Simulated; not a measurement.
`BOC[SiH2]Cl` + `CN[SiH2]Cl` → `CN([SiH2]Cl)[SiH2]Cl` + `BOC`  (ligand exchange at the Si–C bond)

Calculated with an electronic-structure code (gas phase, PBE0-D4/def2-TZVP geometries, no zero-point term in ΔE). CBS: MP2 limit from def2 TZ/QZ plus the TZ coupled-cluster correction, frozen cores. Functionals use def2-TZVPP. Each species was taken in one conformer, which may not be the lowest.

CCSD(T)/CBS gives -0.84 eV.

Question: Another level gave -0.80 eV. Which?
A. ωB97X-V/def2-TZVPP
B. PBE-D4/def2-TZVPP
C. PBE/def2-TZVPP
D. SCS-MP2/def2-TZVPP

Answer: A. ωB97X-V -0.80, PBE-D4 -0.74, SCS-MP2/def2-TZVPP -0.88, PBE -0.68 eV.

Largest T1 diagnostic among the species: 0.014.

The D4 term adds −0.09 eV with B3LYP and −0.05 eV with PBE0; it sums over pairs of atoms, weighted by their polarisabilities, and B3LYP, whose exchange is more repulsive, gets the larger term. In def2-TZVPP, CCSD(T) changes the Hartree–Fock value by −0.04 eV (the triples alone add −0.01 eV) and MP2 changes it by −0.08 eV. From PBE to PBE0 (25 % exact exchange), in def2-TZVPP and without D4, ΔE moves by −0.04 eV.

B3LYP here is the variant with VWN-RPA as its local correlation; programs differ in this.

CCSD(T)/CBS has its own doubt, a few kJ/mol and more with outer-core shells, so smaller differences from it don't rank the levels.

Wall-clock times of runs on species here: PBE0-D4/def2-TZVP vibrational analysis (2 runs), 28 s to 2.5 min each. They ran on 2 to 4 threads of Arm Neoverse V1 (where recorded). Some shared hosts; development build.
